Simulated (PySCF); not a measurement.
Ga atom, quartet (4s¹4p², an excited state; the ground state is a doublet, 4s²4p¹).

Here is a job for PySCF.
```python
from pyscf import gto, scf, dft

mol = gto.M(
    atom='''
Ga    0.00000000    0.00000000    0.00000000
''',
    basis='cc-pvdz',
    spin=3,
    verbose=4,
)

mf = dft.ROKS(mol)
mf.xc = 'b3lyp'
mf.kernel()
mf.analyze()
```

### Question
Estimate the number of basis functions that PySCF with B3LYP/cc-pVDZ returns for this input.

### Answer
27

### Question
What is the computed total energy (B3LYP/cc-pVDZ)?

### Answer
-1924.648316 Ha

These values belong to the state on which the SCF converged, which isn't shown to be the lowest quartet.
